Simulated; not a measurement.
V₅O₂₁H₁₇ was relaxed with PBE-D4 (def2-SVP) in these states: charge -1 doublet, neutral singlet. The geometries follow in no particular order.

Single mean-field runs in def2-SVP are fitted with def2-universal-jkfit.

A:

```xyz
43

V     0.407   -0.828    3.237
V    -0.176    2.038   -0.817
V     1.211    3.419    2.560
V    -0.899   -0.125   -3.370
V     0.858   -2.452   -0.591
O     1.417   -2.985   -2.235
O    -0.106   -2.374    3.958
O     1.596   -3.182    0.897
O    -0.467   -3.710   -0.615
O     2.010   -1.030    2.550
O     0.687   -0.785   -3.631
O    -1.296    2.031    0.489
O     1.822   -1.061   -0.500
O    -0.556   -1.212   -0.432
O     1.226    1.333   -0.294
O    -0.741   -0.351    2.018
O     2.357    2.225    2.021
O     0.430    0.362    4.312
O    -3.869   -0.848   -4.798
O    -1.569    0.392   -4.878
O    -1.916   -1.240   -2.801
O     0.176    3.707   -1.164
O    -0.836    1.287   -2.247
O     1.849    4.289    3.952
O     0.845    4.397    1.352
O    -0.317    2.546    2.917
H     0.898   -3.771   -2.509
H    -0.248   -2.421    4.923
H     1.098   -3.966    1.208
H    -1.393   -3.655   -0.320
H     2.083   -1.843    1.973
H     1.048   -1.624   -3.216
H    -1.042    2.071    1.474
H     1.627   -0.019   -0.405
H    -1.373   -1.517   -0.888
H    -0.734   -0.669    1.056
H     2.209    1.849    1.107
H    -4.503   -0.229   -4.387
H    -2.498   -0.004   -5.052
H    -3.466   -1.305   -4.021
H     0.470    4.223   -0.359
H     1.857    5.266    3.982
H    -0.176    1.773    3.547
```

B:

```xyz
43

V    -0.2196    3.3812    0.3041
V    -0.7657   -1.6721    1.4123
V    -3.5359    1.2332    2.2934
V     1.5324   -3.1642   -0.5511
V     0.6368    0.3075   -2.5420
O     0.5252   -1.4439   -3.7084
O     1.2726    4.3679    0.3798
O     0.7539    2.0554   -3.0488
O     2.4502   -0.0218   -3.1901
O    -0.8043    3.4077   -1.3372
O     0.6672   -3.2962   -1.9240
O     0.0091   -0.3700    2.2636
O    -1.0922    0.0421   -2.2773
O     1.1909    0.2199   -0.8110
O    -1.5852   -1.0183    0.1601
O     0.1726    1.7556    0.8317
O    -3.0606    1.1089    0.6301
O    -1.3149    4.0124    1.2901
O     4.2041   -3.1505    1.2173
O     2.4401   -4.6476   -0.2254
O     2.6292   -1.9062   -0.6538
O    -1.9026   -2.4056    2.5329
O     0.4189   -2.8274    0.8710
O    -5.2346    1.7961    2.3820
O    -3.4120   -0.1925    3.0167
O    -2.4720    2.3753    3.1054
H     1.5100   -1.3112   -3.8566
H     1.2470    5.1282    0.9903
H     1.6920    2.2936   -3.2026
H     2.9471   -0.5180   -2.5034
H    -0.2313    2.9741   -2.0523
H     0.4620   -2.2483   -3.0767
H    -0.0017    0.5689    1.8721
H    -1.3663   -0.4946   -1.4805
H     1.9119   -0.4715   -0.6319
H     0.6614    1.1009    0.1438
H    -2.5142    0.3115    0.3320
H     3.6453   -2.9407    1.9906
H     3.2099   -4.3612    0.3564
H     3.8531   -2.5060    0.5413
H    -2.5952   -1.7417    2.8196
H    -5.8541    1.1910    2.8311
H    -2.0803    3.0781    2.5052
```

Judge from the bond lengths which geometry belongs to which state (an estimate).

A is the neutral singlet (O11–H32 1.003 Å, V5–O6 1.817 Å, V5–O9 1.827 Å); B is the charge -1 doublet (O11–H32 1.571 Å, V5–O6 2.107 Å, V5–O9 1.954 Å).

The restricted singlet is unstable towards broken spin symmetry in Hartree–Fock (as tested in another run); at PBE-D4/def2-SVP this wasn't settled.

Cost: of two timed runs behind this (PBE-D4/def2-SVP relaxation; inputs of 43 atoms), the shorter took 2.7 min of wall time and the longer 3 min, on one NVIDIA H100 GPU, with 2 threads of AMD EPYC 7R13. Launch command: `dft run in.yaml --threads 2 --pin off --events-out ev --progress --plain --max-ram 22528MiB --backend cuda --devices 0, --max-vram 18GiB`. The hosts and some GPUs were shared, so the times are rough. The program was a development build.
